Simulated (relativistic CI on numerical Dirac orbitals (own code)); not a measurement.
Electric-dipole lines of Pu³⁺

Method of calculation: Dirac-Coulomb-Breit CI, separate exchange-only KLI orbitals for each configuration, model QED, valence Slater integrals scaled by 0.85, P86 correlation energy added to each configuration (own radial code, finite nucleus).

Configuration list (outside the closed core [Rn]): 5f⁵, 5f⁴6d, 5f⁴7s, 5f⁴7p, 5f⁴5g, 5f⁴8s, 5f⁴7d, 5f⁴6f, 5f³7s7p, 5f⁴9s, 5f³7s², 5f²6d7s², 5f²7s²7p, 5f²5g7s², 5f²7s²8s, 5f²7s²7d. Double excitations out of closed p, d and f shells are left out; levels of such configurations are missing from the list, as are those of other unlisted configurations, and high levels can miss mixing partners.

| λ vac (nm) | Lower | Upper | A (s⁻¹) | gf | Branching (%) |
| --- | --- | --- | --- | --- | --- |
| 163.76 | 5f⁵ ⁶H°7/2 [2] | 5f⁴6d ⁶G5/2 [304] | 8.80e+07 | 2.12e-01 | 51.8 |
| 167.07 | 5f⁵ ⁶H°11/2 [7] | 5f⁴6d ⁶G9/2 [362] | 1.01e+08 | 4.22e-01 | 61.9 |
| 168.25 | 5f⁵ ⁶H°9/2 [3] | 5f⁴6d ⁶G7/2 [316] | 1.38e+08 | 4.69e-01 | 72.0 |
| 168.87 | 5f⁵ ⁶H°5/2 [1] | 5f⁴6d ⁴F3/2 [240] | 1.39e+08 | 2.38e-01 | 71.1 |
| 174.00 | 5f⁵ ⁶H°7/2 [2] | 5f⁴6d ⁴G5/2 [252] | 6.90e+07 | 1.88e-01 | 60.1 |
| 185.04 | 5f⁵ ⁶F°9/2 [11] | 5f⁴6d ⁶D7/2 [346] | 9.67e+07 | 3.97e-01 | 61.0 |
| 186.77 | 5f⁵ ⁶H°9/2 [3] | 5f⁴7s ⁶I9/2 [238] | 4.71e+07 | 2.46e-01 | 72.2 |
| 190.29 | 5f⁵ ⁶H°15/2 [10] | 5f⁴6d ⁶G13/2 [311] | 6.05e+07 | 4.60e-01 | n/a |
| 190.83 | 5f⁵ ⁶H°7/2 [2] | 5f⁴6d ⁶H7/2 [198] | 4.84e+07 | 2.12e-01 | 63.9 |
| 191.89 | 5f⁵ ⁶H°7/2 [2] | 5f⁴6d ⁶H7/2 [194] | 6.67e+07 | 2.95e-01 | 72.2 |
| 193.86 | 5f⁵ ⁶H°13/2 [9] | 5f⁴6d ⁴K13/2 [270] | 4.42e+07 | 3.49e-01 | 62.0 |
| 194.32 | 5f⁵ ⁶H°13/2 [9] | 5f⁴6d ⁶H13/2 [268] | 5.02e+07 | 3.98e-01 | 69.9 |
| 194.43 | 5f⁵ ⁶H°15/2 [10] | 5f⁴6d ⁶H15/2 [293] | 8.49e+07 | 7.70e-01 | 84.6 |
| 194.44 | 5f⁵ ⁶H°11/2 [7] | 5f⁴6d ⁶H11/2 [244] | 7.65e+07 | 5.20e-01 | 62.8 |
| 196.01 | 5f⁵ ⁶H°15/2 [10] | 5f⁴6d ⁴M15/2 [286] | 3.63e+07 | 3.35e-01 | 54.2 |
| 197.10 | 5f⁵ ⁶H°5/2 [1] | 5f⁴6d ⁶H5/2 [153] | 1.09e+08 | 3.81e-01 | 89.5 |
| 198.99 | 5f⁵ ⁶H°11/2 [7] | 5f⁴6d ⁶H11/2 [231] | 5.63e+07 | 4.01e-01 | 62.6 |
| 199.42 | 5f⁵ ⁴M°15/2 [14] | 5f⁴6d ⁶H15/2 [329] | 1.12e+08 | 1.07e+00 | 70.3 |
| 199.59 | 5f⁵ ⁶H°13/2 [9] | 5f⁴6d ²I13/2 [253] | 4.42e+07 | 3.70e-01 | 63.5 |
| 199.79 | 5f⁵ ⁶H°9/2 [3] | 5f⁴6d ⁶H9/2 [201] | 7.07e+07 | 4.23e-01 | 67.7 |

Terms are leading LS components. Brackets give the number of a level in order of energy, since labels repeat. The list gives strong lines, with weight on those to low levels, without lines whose two gauges differ by over a factor of 2.5, among the lowest 400 of 7198 levels, so that lines to higher ones, which can be the strongest, are missing, and without lines across small gaps between configurations. Levels whose partners in the same complex of configurations lie outside the list can be far off, and so can their lines. Rates are taken at the computed energies, electric ones in the length gauge.

Correlation outside the listed configurations is missing or only estimated: errors of thousands of cm⁻¹ between configurations and terms are usual at this charge. Rates and lifetimes follow the computed energies and can be off by large factors. The fine structure of a lone outer electron comes out too small, for d and f at times inverted, and misplaced configurations move strength between like terms.

LS names give the leading component of a level, which can be under half, so a name can repeat, a term be missing and a line seem to break the LS rules.

Run time: the calculation behind this took 8.7 s on one thread of Arm Neoverse V1. The host was shared, so the time is rough.
